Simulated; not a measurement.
`B[N](C)[ZnH]` + `BS` → `B[S][ZnH]` + `BNC`  (ligand exchange at a Zn–N bond)

Calculated with an electronic-structure code (gas phase, PBE0-D4/def2-TZVP geometries, no zero-point term in ΔE). CCSD(T)/CBS is the MP2 limit (def2-TZVPP, def2-QZVPP) plus CCSD(T) − MP2 in def2-TZVPP, frozen cores. This one scheme is used for every species. DFT in def2-TZVPP. Scalar relativity is left out up to krypton.

```
       species  ωB97M-V energy (Eh)
`B[N](C)[ZnH]`          -1900.61136
          `BS`           -424.82879
   `B[S][ZnH]`          -2204.15034
         `BNC`           -121.31891
```

(1) Work out ΔE.

Largest T1 diagnostic among the species: 0.017.

Answers

(1) ΔE = (-2204.15034) + (-121.31891) − (-1900.61136) − (-424.82879) = -0.02910 Eh = -0.79 eV. CCSD(T)/CBS gives -0.78 eV.

In def2-TZVPP, CCSD(T) changes the Hartree–Fock value by +0.19 eV (the triples alone add +0.02 eV) and MP2 changes it by +0.19 eV. From PBE to PBE0 (25 % exact exchange), in def2-TZVPP and without D4, ΔE moves by −0.05 eV.

Wall times of runs on species here (5 to 10 atoms): PBE0-D4/def2-TZVPP single point (4 runs), 0.55 to 2.5 s each; PBE0-D4/def2-TZVP vibrational analysis (3 runs), 8 to 59 s each. They ran on 2 to 4 threads of various AMD EPYC and Arm Neoverse processors. The hosts were shared with other jobs. The program was a development build.
